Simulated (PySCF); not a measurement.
Bonds: B1-Sb2, Sb2-C3, Sb2-C4, Sb2-C5. B1 carries H15, H16, H17; C3 carries H6, H7, H8; C4 carries H9, H10, H11; C5 carries H12, H13, H14.

PySCF calculation with structure optimised with PBE0-D3(BJ)/def2-SVP and σ from GIAO-KT2/pcSseg-1 (def2-TZVP on Sb); scalar relativity only through the core potential, one averaged value for each set of equivalent atoms, one computed conformer, in vacuum.

δ = σ(ref) − σ, references computed at the same level: ¹³C (183.22 ppm) and ¹H (31.18 ppm) against TMS; BF3·OEt2 for ¹¹B (99.90 ppm).

```
                          atoms  nucleus  count  δ (ppm)
                             B1      ¹¹B      1    -41.0
                    H15/H16/H17       ¹H      3        ?
H6/H7/H8/H9/H10/H11/H12/H13/H14       ¹H      9     0.78
                       C3/C4/C5      ¹³C      3        ?
```

Q: Estimate the values marked ?.

A: 
- C3/C4/C5: 5.5 ppm, carbon bonded to Sb, 3 H
- H15/H16/H17: 1.33 ppm, hydrogen on a boron bonded to Sb

Sb is described by an effective core potential, so it has no shielding of its own here; spin–orbit effects on the atoms bonded to it, which can be large, are absent, and the values of these neighbours are rough. Hydrogens on boron are broadened and split by ¹¹B (spin 3/2, 80 %) and 10B (spin 3). Shifts are as computed, not scaled to solution data. Of 1309 compounds with measured shifts, 239 miss one by over three times the rms of a fit or turn the order of signals round; such compounds aren't used in these exercises.

Time and hardware: the KT2/pcSseg-1 Sb:def2-TZVP NMR shielding run behind this (17 atoms in its input) took 36 s (wall time) on one thread of Arm Neoverse V1, with a peak memory of 1.1 GiB. The host was shared with other jobs.
